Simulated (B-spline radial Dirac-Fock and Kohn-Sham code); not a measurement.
## Magnetic form factor of the 4d shell of Th⁵¹⁺

System: the Th⁵¹⁺ ion, 1s2 2s2 2p6 3s2 3p6 3d10 4s2 4p6 4d3.

Input of the calculation (task.json; shells as n, l, electrons):

```json
{"items": [{
  "Z": 90,
  "q": 51,
  "cfg": [[1, 0, 2], [2, 0, 2], [2, 1, 6], [3, 0, 2], [3, 1, 6], [3, 2, 10], [4, 0, 2], [4, 1, 6], [4, 2, 3]],
  "A": 232,
  "rrms": 5.7848,
  "do": ["scatter"],
  "s": [0.0, 0.05, 0.1, 0.15, 0.2, 0.25, 0.3, 0.35, 0.4, 0.45, 0.5, 0.6, 0.7, 0.8, 0.9, 1.0, 1.1, 1.2, 1.4, 1.6, 1.8, 2.0, 2.5, 3.0, 3.5, 4.0, 5.0, 6.0],
  "pz": [0, 0.1, 0.2, 0.3, 0.4, 0.5, 0.6, 0.8, 1.0, 1.2, 1.4, 1.6, 1.8, 2.0, 2.5, 3.0, 4.0, 5.0, 7.0, 10.0, 15.0, 20.0, 30.0, 40.0, 60.0, 100.0],
  "hv_scatter": [2000, 5000, 8047.8, 10000, 20000, 100000, 200000, 1000000]
}]}
```

Launch: `python xray_run.py task.json out`

Model: Dirac-Fock densities. Program: a radial finite-basis atomic code. ⟨j_K⟩ is the integral of the 4d radial density with the spherical Bessel function j_K(4πsr), s = sin θ/λ.

```
s (Å⁻¹)    ⟨j0⟩    ⟨j2⟩    ⟨j4⟩
      0  1.0000  0.0000  0.0000
   0.05  0.9979  0.0008  0.0000
    0.1  0.9916  0.0034  0.0000
   0.15  0.9812  0.0075  0.0000
    0.2  0.9667  0.0132  0.0001
   0.25  0.9485  0.0204  0.0002
    0.3  0.9265  0.0290  0.0003
   0.35  0.9012  0.0388  0.0006
    0.4  0.8727  0.0496  0.0009
   0.45  0.8413  0.0614  0.0015
    0.5  0.8075  0.0740  0.0022
    0.6  0.7335  0.1005  0.0044
    0.7  0.6535  0.1278  0.0077
    0.8  0.5706  0.1543  0.0123
    0.9  0.4875  0.1786  0.0183
      1  0.4067  0.1996  0.0257
    1.1  0.3304  0.2163  0.0344
    1.2  0.2605  0.2282  0.0443
    1.4  0.1443  0.2362  0.0661
    1.6  0.0631  0.2245  0.0883
```

Radial moments of the shell: ⟨r²⟩ = 0.1145, ⟨r⁴⟩ = 0.01908, ⟨r⁶⟩ = 0.004150 in powers of bohr.
